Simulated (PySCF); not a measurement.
Choosing a molecule for a target property.

Species are written as SMILES; each is one conformer at its optimised geometry, gas phase, non-relativistic unless stated; the electronic structure was computed with PySCF and density fitting.

The conformers computed, where there is a choice (atom-mapped SMILES and torsion angles):
- `[CH2:1]=[C:2]([CH3:3])[C:4]1=[CH:5][C@H:6]([CH2:7][CH3:8])[O:9][C:10]1=[O:11]`: C1–C2–C4–C5 -178°, C5–C6–C7–C8 178°
- `[CH2:1]=[CH:2][PH:3][CH2:4][CH2:5][P@H:6]([CH3:7])=[S:8]`: C1–C2–P3–C4 121°, C2–P3–C4–C5 -166°, P3–C4–C5–P6 -47°, C4–C5–P6–C7 -42°
- `[CH3:1][c:2]1[cH:3][n:4][c:5]([CH:6]([CH3:7])[CH3:8])[n:9][n:10]1`: N4–C5–C6–C7 61°
- `[CH3:1][C:2]([CH3:3])([CH3:4])[c:5]1[cH:6][cH:7][n:8][n:9][n:10]1`: C1–C2–C5–C6 -121°
- `[CH3:1][SiH2:2][O:3][SiH2:4][CH2:5][Cl:6]`: C1–Si2–O3–Si4 -46°, Si2–O3–Si4–C5 -39°, O3–Si4–C5–Cl6 62°
- `[CH3:1][CH:2]([CH3:3])[O:4][CH2:5][S:6](=[O:7])(=[O:8])[OH:9]`: C1–C2–O4–C5 176°, C2–O4–C5–S6 -60°, O4–C5–S6–O7 82°, H–O9–S6–C5 -99°
- `[CH3:1][O:2]/[CH:3]=[C:4]1\[CH:5]=[C:6]([O:7][CH3:8])[CH:9]=[C:10]1[CH3:11]`: C1–O2–C3–C4 -177°, C5–C6–O7–C8 0°

Task: Wanted: HOMO energy below -6.8 eV (PBE0/pcSseg-1) and smallest rotational constant below 0.8 GHz (GFN2-xTB), at GFN2-xTB geometries. Which candidate meets both?
A. `C=CPCC[P@H](C)=S`
B. `C1(C(C(=C)C)=C[C@H](CC)O1)=O`
C. `CC1=NN=C(C(C)C)N=C1`
D. `CC(C)(C)c1ccnnn1`

Result: B. Computed values:
| species | HOMO energy | smallest rotational constant |
| --- | --- | --- |
| C1(C(C(=C)C)=C[C@H](CC)O1)=O | -7.08 eV | 0.559 GHz |
| CC(C)(C)c1ccnnn1 | -6.95 eV | 0.875 GHz |
| CC1=NN=C(C(C)C)N=C1 | -6.62 eV | 0.760 GHz |
| C=CPCC[P@H](C)=S | -6.35 eV | 0.454 GHz |

Task: Wanted: HOMO–LUMO gap between 4.6 eV and 5.6 eV (PBE0/pcSseg-1) and dipole moment above 5 D (PBE0/pcSseg-1), at GFN2-xTB geometries. Which candidate meets both?
A. `C=C(C)C1=C[C@H](CC)OC1=O`
B. `CC(C)OCS(=O)(=O)O`
C. `C[SiH2]O[SiH2]CCl`
D. `C1=C(C=C(C)/C1=C/OC)OC`
E. `CC(C)(C)c1ccnnn1`
F. `c1(nnc(C(C)C)nc1)C`
G. `C=CPCC[P@H](C)=S`

Result: E. Computed values:
```csv
species,HOMO–LUMO gap,dipole moment
C1=C(C=C(C)/C1=C/OC)OC,4.32 eV,3.23 D
c1(nnc(C(C)C)nc1)C,4.79 eV,2.63 D
CC(C)(C)c1ccnnn1,5.26 eV,5.08 D
C=C(C)C1=C[C@H](CC)OC1=O,5.54 eV,4.79 D
C=CPCC[P@H](C)=S,5.75 eV,5.49 D
C[SiH2]O[SiH2]CCl,8.29 eV,0.84 D
CC(C)OCS(=O)(=O)O,8.53 eV,3.02 D
```

Run times: 7 timed runs behind this (PBE0/pcSseg-1 NMR shielding; inputs of 15 to 23 atoms) took 29 s to 2.3 min of wall time each (median 49 s), on one thread of various Arm Neoverse processors (where recorded). Some hosts were shared, so the times are rough.
